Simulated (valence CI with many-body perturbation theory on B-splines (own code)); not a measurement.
Results of a calculation; reference values are marked as such.
# Sensitivity of CI+MBPT for Md LXXXIX

Method: configuration interaction combined with many-body perturbation theory (CI+MBPT): three valence electrons over a frozen Dirac-Fock core [Ne], a basis of 6 s, 6 p, 5 d, 3 f, 1 g functions for each j, with the one-electron correlation potential Σ1, the two-electron term Σ2, the three-electron term Σ3, Breit, model QED; selected CI, second order for the rest, scaled by the run's own slope (own B-spline code, finite nucleus).

No measured spectrum was set against this ion. As an estimate, large intervals hold to a few tenths of a per cent, small ones and those within an open d or f shell to about a per cent.

The reference run has the lowest level (3s^2 3p1/2) J=1/2 and an ionisation energy of 14785.3 eV. Its largest variational space holds 2876 state functions.

Levels are named by their leading jj configuration (3d3/2^4 stands for four electrons in 3d with j = 3/2), which in mixed levels can hold well under half, so a name can repeat and another be missing. Letters in brackets count levels of one name in rising energy.

Changed runs:
A. selection threshold (hartree) 2e-08 → 1e-05
B. correlating orbitals by l 3 3 3 2 1 → 4 4 0 0 0
C. size limit of the variational space 10000 → 1500; second order for the rest on → off; cutoff of virtual states (hartree) 20402 → 460000
D. Davidson iteration limit 60 → 3 (bad on purpose)

Excitation energies of the reference run in cm⁻¹, and shifts in cm⁻¹:

| Level | Reference | A | B | C | D |
| --- | --- | --- | --- | --- | --- |
| (3s 3p1/2^2) J=1/2 | 2305910 | 0 | +309 | +58 | 0 |
| (3s^2 3p3/2) J=3/2 | 13800900 | 0 | +87 | +167 | 0 |
| (3s 3p1/2 3p3/2) J=3/2 [a] | 15707400 | 0 | -1082 | +224 | 0 |
| (3s 3p1/2 3p3/2) J=5/2 | 15936800 | -0.1 | +50 | +243 | 0 |
| (3s 3p1/2 3p3/2) J=3/2 [b] | 16111200 | -0.1 | +464 | +217 | 0 |
| (3s 3p1/2 3p3/2) J=1/2 | 16302300 | 0 | +897 | +202 | 0 |
| (3s^2 3d3/2) J=3/2 | 16696800 | -0.1 | +3047 | +216 | 0 |
| (3s 3p1/2 3d3/2) J=3/2 [a] | 18206500 | 0 | +469 | +288 | 0 |
| (3s 3p1/2 3d3/2) J=5/2 | 18454900 | -0.1 | +1788 | +307 | 0 |
| (3p1/2^2 3p3/2) J=3/2 | 18467300 | 0 | +1122 | +292 | 0 |
| (3s 3p1/2 3d3/2) J=1/2 | 18807600 | 0 | +3038 | +249 | 0 |
| (3s 3p1/2 3d3/2) J=3/2 [b] | 18980500 | 0 | +3051 | +301 | 0 |
| Ionisation energy (eV) | 14785.3 | 0 | -0.19 | +0.024 | 0 |

Run D: The Davidson iterations stopped at their limit.

Timing: 5 timed runs behind this (1 unconverged or failed) lasted 7.8 to 9.4 s of wall time each (median 9 s), on one thread of Arm Neoverse V1. The hosts were shared with other jobs, which can slow a run.
